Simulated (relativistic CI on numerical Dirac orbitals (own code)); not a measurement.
**Line list: Electric-dipole lines, Og¹⁰⁶⁺**

Method of calculation: Dirac-Coulomb-Breit CI, orbitals from a KLI potential per configuration, model QED (radiative potential, 1s self-energy scaled to tabulated hydrogen-like ionisation energies up to Z = 110 and extrapolated), unscaled Slater integrals (own radial code, finite nucleus).

Configuration list (outside the closed core [Ne]): 3s2, 3s.3p, 3p2, 3s.3d, 3d2, 3p.3d, 3p.4s, 3s.4s, 3d.4s, 3s.4p, 3s.4d, 3s.4f, 3s.5s, 3s.5p, 4s2, 3s.5d, 3s.5f, 3s.5g, 3s.6s, 3s.6p, 3s.6d. Levels of other configurations are missing.

```
λ vac (nm)             Lower             Upper   A (s⁻¹)  E lower (Ry)  E upper (Ry)
   0.13975   3s.3p 3P°_2 [5]   3s.4d 3D_3 [46]  9.04e+14        325.17        977.27
   0.14074   3s.3p 1P°_1 [6]   3s.4d 1D_2 [47]  8.08e+14        330.03        977.52
   0.14487    3s.3d 3D_1 [9]  3s.4f 3F°_2 [48]  1.70e+15        353.34        982.37
   0.14539   3s.3d 3D_2 [10]  3s.4f 3F°_3 [49]  1.48e+15        355.90        982.66
   0.15522   3s.3d 3D_3 [13]  3s.4f 3F°_4 [50]  1.88e+15        404.84        991.93
   0.15566   3s.3d 1D_2 [14]  3s.4f 1F°_3 [51]  1.78e+15        407.20        992.63
   0.27231   3s.3p 3P°_1 [3]   3s.3d 3D_2 [10]  4.53e+14         21.26        355.90
   0.27364      3p2 1D_2 [7]  3p.3d 3D°_2 [19]  2.26e+14        349.03        682.05
   0.27367  3p.3d 3F°_3 [16]     3d2 1G_4 [31]  2.18e+14        428.63        761.62
   0.27367      3p2 3P_0 [4]  3p.3d 3D°_1 [12]  3.02e+14         46.09        379.06
   0.27475   3s.3p 3P°_2 [5]     3p2 3P_2 [17]  2.87e+14        325.17        656.84
   0.27612      3s2 1S_0 [1]   3s.3p 1P°_1 [6]  3.83e+14          0.00        330.03
   0.27839   3s.3d 3D_3 [13]  3p.3d 3F°_4 [25]  2.76e+14        404.84        732.17
   0.27843   3s.3d 3D_2 [10]  3p.3d 3F°_3 [20]  4.63e+14        355.90        683.19
   0.27883   3s.3p 1P°_1 [6]     3p2 3P_2 [17]  2.81e+14        330.03        656.84
   0.33241   3s.4d 3D_3 [46]  3s.5f 3F°_4 [70]  3.38e+14        977.27       1251.40
   0.33776  3s.4f 3F°_2 [48]   3s.5g 3G_3 [73]  5.32e+14        982.37       1252.17
   0.33814  3s.4f 3F°_3 [49]   3s.5g 3G_4 [72]  5.56e+14        982.66       1252.15
   0.34640  3s.4f 3F°_4 [50]   3s.5g 3G_5 [74]  5.59e+14        991.93       1255.00
   0.34719  3s.4f 1F°_3 [51]   3s.5g 1G_4 [75]  5.42e+14        992.63       1255.10
```

Terms are leading LS components. Brackets give the number of a level in order of energy, since labels repeat. The list gives strong lines, with weight on those to low levels, without lines whose two gauges differ by over a factor of 2.5. Levels whose partners in the same complex of configurations lie outside the list can be far off, and so can their lines. Rates are taken at the computed energies, electric ones in the length gauge.

At this charge energies of transitions that change n are usually good to better than 1 %, and those within a shell (Δn = 0) to a few per cent.

(1) From the table, what is the radiative lifetime of 3p2 3P_2?

Answers

(1) The listed rates from this level add up to about 5.68e+14 s⁻¹, 100 % of its decay; with all channels τ = 1.76e-15 s.

LS names give the leading component of a level, which can be under half, so a name can repeat, a term be missing and a line seem to break the LS rules.

The calculation behind this took 1 s on one thread (processor not recorded).
